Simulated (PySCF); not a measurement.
Simulated absorption spectrum

Species: C₅H₁₀GeN₂Si.
SMILES with atom numbers: `[CH2:1]=[CH:2][c:3]1[cH:4][n:5]([GeH3:6])[n:7][c:8]1[SiH3:9]` (hydrogens: H10, H11 on C1; H12 on C2; H13 on C4; H14, H15, H16 on Ge6; H17, H18, H19 on Si9)

Method: TDDFT wB97X-D/def2-SVPD, vertical, gas phase, core orbitals frozen in the response in PySCF 2.14.0, density-fitted response routines. Geometry: PBE0-D3(BJ)/def2-SVP, one conformer, isolated molecule. Relativistic effects, spin–orbit coupling among them, are left out although an element past zinc is present. Torsions of this conformer, `[CH2:1]=[CH:2][c:3]1[cH:4][n:5]([GeH3:6])[n:7][c:8]1[SiH3:9]`: C1–C2–C3–C4 -3°.

Computed states:

```tsv
state	E (eV)	f
S1	5.27	0.341
S2	5.85	0.060
S3	6.35	0.0000
S4	6.49	0.0058
S5	6.55	0.221
S6	6.72	0.0019
S7	6.95	0.015
S8	6.97	0.417
S9	6.99	0.010
S10	7.03	0.0048
```

Each state is given a Gaussian of 0.5 eV full width at half maximum, with ε(max) = 2.175×10⁸ f / Δν̃ (Δν̃ the width in cm⁻¹). The cross-section is σ = 3.8235×10⁻²¹ ε cm², given in Mb (10⁻¹⁸ cm²). The width is an assumption, not a result. The curve ends short of the highest state used, and states not computed would add to its high-energy end.

Task: Give the broadened spectrum and its maxima.

Result: 
```
λ (nm)  σ (Mb)
 192.7   44.55
 195.0   33.37
 197.4   23.11
 199.7   16.08
 202.0   12.24
 204.3   11.07
 206.7   11.61
 209.0   12.78
 211.3   13.97
 213.7   15.21
 216.0   16.90
 218.3   19.92
 220.7   25.23
 223.0   32.65
 225.3   41.89
 227.6   51.79
 230.0   61.17
 232.3   67.64
 234.6   70.53
 237.0   69.29
 239.3   64.39
 241.6   56.77
 244.0   47.21
 246.3   37.71
 248.6   28.81
 250.9   21.11
 253.3   14.63
 255.6    9.92
 257.9    6.49
 260.3    4.03
 262.6    2.47
 264.9    1.47
 267.3    0.83
 269.6    0.47
 271.9    0.26
 274.2    0.14
```

Maxima: 235 nm (5.27 eV), ε about 18000, made up of S1 (100%) (ε in L mol⁻¹ cm⁻¹; maxima over ε = 5, shares over 10%). At its high-energy end, 6.43 eV, the curve is still rising (ε about 11000, from S5).

Task: On this curve, what absorbance would a 10⁻⁴ mol/L sample give at 222 nm over a 1 cm path?

Result: 222 nm is 5.585 eV, where ε is about 7600 L mol⁻¹ cm⁻¹, so A = ε c l ≈ 0.76 (Beer–Lambert, with the gas-phase spectrum and the assumed width).

Task: What would ε be at 5.27 eV, the highest of these maxima, with half the width (0.25 eV)?

Result: About 36800 L mol⁻¹ cm⁻¹ against 18500, a factor of about 1.99; a lone state at its own centre would give exactly 2.

Task: Coming from long wavelengths, where does ε first pass 100 L mol⁻¹ cm⁻¹?

Result: At about 270 nm (4.59 eV), 0.68 eV below S1.

All these states lie below the vertical ionisation energy of 8.16 eV (ΔSCF).

The run took 11 min wall (with the writing of density and orbital grids) on one thread of an Arm Neoverse N1, shared host with 64 logical CPUs at a one-minute load of 61, and the process peaked at 1.4 GiB of memory.
